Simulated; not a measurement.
Reaction (ligand exchange at the Si–C bond): `Cl[SiH2]/C=C\[Si](Cl)(Cl)Cl` + PH₃ → `P[SiH2]Cl` + `C=C[Si](Cl)(Cl)Cl`

Program: an electronic-structure code. Geometries: PBE0-D4/def2-TZVP. ΔE: electronic, gas phase. CCSD(T)/CBS adds triple-zeta CCSD(T) − MP2 to the extrapolated MP2 energy (def2 sets, frozen cores). This one scheme is used for every species. Functionals use def2-TZVPP. B3LYP here is the variant with VWN-RPA as its local correlation; programs differ in this. One conformer a species, not always the lowest.

| level | ΔE (kJ/mol) | difference from CCSD(T)/CBS |
| --- | --- | --- |
| PBE0-D4 | -33.3 | -3.4 |
| B3LYP-D4 | -25.1 | 4.8 |
| r2SCANh-D4 | -33.2 | -3.3 |
| PBE | -40.4 | -10.5 |
| BLYP | -37.4 | -7.5 |
| r2SCAN | -35.8 | -5.9 |
| PBE0 | -40.6 | -10.7 |
| CCSD/def2-SVP | -21.4 | 8.5 |
| HF/def2-TZVPP | -36.4 | -6.5 |
| MP2/def2-TZVPP | -26.1 | 3.8 |
| CCSD/def2-TZVPP | -28.5 | 1.4 |
| CCSD(T)/def2-TZVPP | -27.0 | 2.9 |
| MP2/def2-QZVPP | -27.8 | 2.1 |
| SCS-MP2/def2-QZVPP | -27.5 | 2.4 |
| MP2/CBS(def2) | -29.0 | 0.9 |
| CCSD/CBS(def2) | -31.4 | -1.5 |
| CCSD(T)/CBS | -29.9 | 0 |

Largest T1 diagnostic among the species: 0.013.

At CCSD(T), def2-SVP lies +10.2 kJ/mol from the extrapolated value and def2-TZVPP +2.9 kJ/mol. The D4 term adds +11.8 kJ/mol with B3LYP and +7.3 kJ/mol with PBE0; it sums over pairs of atoms, weighted by their polarisabilities, and B3LYP, whose exchange is more repulsive, gets the larger term.

CCSD(T)/CBS has its own doubt, a few kJ/mol and more with outer-core shells, so smaller differences from it don't rank the levels.

Wall-clock times of runs on species here (4 to 12 atoms): CCSD(T)/def2-SVP single point (4 runs), 0.2 to 4.8 s each on 2 to 4 threads, plus one NVIDIA H100 GPU for one of the runs; PBE0-D4/def2-TZVP vibrational analysis (3 runs), 8.5 s to 2.8 min each on 2 to 4 threads. They ran on Arm Neoverse V1 or Arm Neoverse V2 (where recorded). Some hosts and some GPUs were shared, and the program was a development build.
